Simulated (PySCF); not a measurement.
A structure optimised at PBE-D3(BJ)/def2-SVP, used in a PySCF frequency run:

```xyz
20

C     -1.6536     1.4530    -0.9740
C     -1.0934     0.3080    -0.1935
C     -1.7525    -1.0317    -0.2704
C     -0.0773     0.5607     0.8835
C      1.3181    -0.0653     0.6528
C      1.9210     0.3109    -0.6997
O      1.1793    -1.4795     0.7880
H     -2.0105     1.1366    -1.9778
H     -2.5398     1.9189    -0.4685
H     -0.9139     2.2695    -1.1122
H     -2.6015    -1.1192     0.4562
H     -1.0362    -1.8383    -0.0172
H     -2.1816    -1.2276    -1.2758
H      0.0713     1.6526     1.0228
H     -0.4341     0.1611     1.8628
H      1.9868     0.3266     1.4621
H      1.2648    -0.0385    -1.5227
H      2.0438     1.4093    -0.7946
H      2.9252    -0.1466    -0.8291
H      2.0178    -1.8817     0.4974
```
Charge 0, spin multiplicity 2.

### Question
Write its SMILES and formula.

### Answer
C[C](C)CC(C)O, C6H13O

### Question
What are its rotational constants (standard atomic weights)?

### Answer
3.5763, 1.7933, 1.4707 GHz
